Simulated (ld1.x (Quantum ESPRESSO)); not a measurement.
## Am (Z = 95) PAW: all-electron and pseudo phase curves

ld1.x (Quantum ESPRESSO) 7.5 input, shortened:

```
&input
   title='Am', zed=95., rel=2, dft='PBE', iswitch=3,
   config='[Rn] 5f7 6d0 7s1.75 7p0.25', rel_dist='average'
 /
 &inputp
   pseudotype=3, lpaw=.true., tm=.true., lloc=-1, rcloc=1.20,
   nlcc=.false.,
   which_augfun='BESSEL', rmatch_augfun=1.05
 /
8
6S  1  0   2.00   0.00  2.30  2.70  0.0
7S  2  0   1.75   0.00  2.30  2.70  0.0
6P  2  1   6.00   0.00  2.30  2.65  0.0
7P  3  1   0.25   0.00  2.30  2.65  0.0
6D  3  2   0.00   0.00  2.35  2.95  0.0
6D  3  2   0.00   1.15  2.35  2.95  0.0
5F  4  3   7.00   0.00  1.30  1.40  0.0
5F  4  3   0.00   4.00  1.30  1.40  0.0
 &test
   configts(1)='5f7 6s2 6p6 6d0 7s1.75 7p0.25'
 /
```

Open shells are filled in proportion to 2j + 1 (rel_dist='average').

The phase is arctan(r·u′/u) with u = r·R(r), unwrapped; energies in Ry, scanned from -6 to 5 Ry. A pole is an energy at which the radial function vanishes at the test radius. The pseudo phase is shifted by a multiple of π to meet the all-electron one at the reference energy, and phase errors are pseudo minus all-electron; the curves can meet again beyond the range given. Levels narrower than the energy grid can be missing from the lists of poles.

```csv
channel,radius (bohr),reference energy (Ry),"poles, all-electron","poles, pseudo",unbroken range about the reference energy with phases within 0.05 rad,phase error 1 Ry above the reference energy (rad)
s,3.21,-0.31,"-3.72, 1.74","-3.72, 1.99",below 2.8,+0.015
p1/2,3.21,-0.11,"-2.24, 2.71","-2.24, 4.87",below 0.3,+0.249
p3/2,3.21,-0.08,"-1.36, 3.59","-1.36, 4.64",below 0.8,+0.088
d3/2,3.21,-0.13,0.63,0.63,-0.4 to 2.6,+0.000
d5/2,3.21,-0.10,0.76,0.76,the whole range,+0.000
f5/2,3.21,-0.26,"-0.20, 3.40","-0.20, 3.40",the whole range,-0.000
f7/2,3.21,-0.17,"-0.10, 3.46","-0.10, 3.46",the whole range,-0.000
```

The ghost test of this file was not conclusive.

Phases in the p1/2 channel:

```csv
E (Ry),all-electron,pseudo
-6.00,1.436,1.437
-5.74,1.432,1.433
-5.48,1.428,1.429
-5.22,1.424,1.425
-4.96,1.419,1.421
-4.70,1.414,1.416
-4.44,1.409,1.411
-4.18,1.402,1.404
-3.92,1.394,1.397
-3.66,1.385,1.389
-3.40,1.373,1.378
-3.14,1.357,1.363
-2.88,1.332,1.339
-2.62,1.272,1.281
-2.36,-0.298,-0.266
-2.10,-1.694,-1.688
-1.84,-1.759,-1.751
-1.58,-1.795,-1.785
-1.32,-1.828,-1.817
-1.06,-1.865,-1.854
-0.80,-1.912,-1.902
-0.54,-1.978,-1.971
-0.28,-2.080,-2.078
-0.02,-2.260,-2.258
0.24,-2.623,-2.584
0.50,-3.308,-3.123
0.76,-3.947,-3.686
1.02,-4.270,-4.041
1.28,-4.433,-4.240
1.54,-4.528,-4.361
1.80,-4.590,-4.440
2.06,-4.635,-4.496
2.32,-4.670,-4.539
2.58,-4.699,-4.572
2.84,-4.724,-4.598
3.10,-4.747,-4.620
3.36,-4.769,-4.639
3.62,-4.792,-4.655
3.88,-4.816,-4.670
4.14,-4.843,-4.682
4.40,-4.875,-4.694
4.66,-4.917,-4.704
4.92,-4.976,-4.714
```

Timing: the calculation behind this took 9.4 s of wall time on one thread (processor not recorded).
